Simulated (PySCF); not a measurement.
**Small edits and their spectra**

Starting compound: `C1=C(O)C=CN=C1`, C$_{5}$H$_{5}$NO.

¹H NMR (400 MHz, computed): δ 8.77 (d, 2H), 6.75 (d, 2H), 4.55 (br s, 1H). ¹³C{¹H} NMR (computed): δ 169.8 (C), 157.0 (CH), 114.2 (CH).

PySCF calculation with GIAO PBE0/pcSseg-1 shieldings and GFN2-xTB geometry; one averaged value for each set of equivalent atoms, a single conformation, no solvent, no relativistic terms.

Referencing at the same level of theory: TMS for ¹H and ¹³C. Where no couplings were computed, multiplicities follow the n + 1 count of equivalent neighbours, and m marks all less simple cases (inequivalent or close neighbours, rings, F or P nearby). Shifts are as computed. Against solution values, carbons near 30 ppm lie about +3 ppm off and those near 130 ppm about +5 ppm; carbons on Cl a further +6 ppm. Of 1211 compounds with measured shifts, 218 miss one by over three times the rms of a fit or turn the order of signals round; such compounds aren't used in these exercises. Carbons bonded to Cl come out too deshielded. OH and NH positions are gas-phase values without hydrogen bonding to other molecules.

Question: What are the spectra after this edit: H on C replaced by COCH3, giving `CC(=O)c1cnccc1O`?

Answer: ¹H NMR (400 MHz, computed): δ 12.84 (br s, 1H), 9.10 (s, 1H), 8.83 (d, 1H), 7.03 (d, 1H), 2.76 (s, 3H). ¹³C{¹H} NMR (computed): δ 209.9 (C), 176.4 (C), 161.2 (CH), 158.0 (CH), 119.7 (C), 118.6 (CH), 29.0 (CH3).

Question: What are the spectra after this edit: H on C replaced by OCHO, giving `O=COc1cc(O)ccn1`?

Answer: ¹H NMR (400 MHz, computed): δ 8.59 (d, 1H), 8.43 (s, 1H), 7.78 (s, 1H), 6.90 (d, 1H), 4.96 (br s, 1H). ¹³C{¹H} NMR (computed): δ 171.7 (C), 165.5 (C), 164.0 (CH), 155.2 (CH), 114.0 (CH), 106.2 (CH).

Question: What are the spectra after this edit: H on C replaced by CN, giving `N#Cc1cc(O)ccn1`?

Answer: ¹H NMR (400 MHz, computed): δ 8.89 (d, 1H), 7.13 (d, 1H), 7.04 (s, 1H), 4.86 (br s, 1H). ¹³C{¹H} NMR (computed): δ 170.0 (C), 157.5 (CH), 140.7 (C), 122.7 (C), 121.6 (CH), 117.8 (CH).

Question: What are the spectra after this edit: H on C replaced by Cl, giving `Oc1ccnc(Cl)c1`?

Answer: ¹H NMR (400 MHz, computed): δ 8.43 (d, 1H), 7.02 (s, 1H), 6.34 (d, 1H), 4.73 (br s, 1H). ¹³C{¹H} NMR (computed): δ 171.0 (C), 164.8 (C), 155.5 (CH), 115.8 (CH), 112.0 (CH).

Timing: 5 timed runs behind this (PBE0/pcSseg-1 NMR shielding; inputs of 12 to 17 atoms) took 12 to 51 s of wall time each (median 25 s), on one thread of Arm Neoverse V1 (where recorded). Some hosts were shared with other jobs.
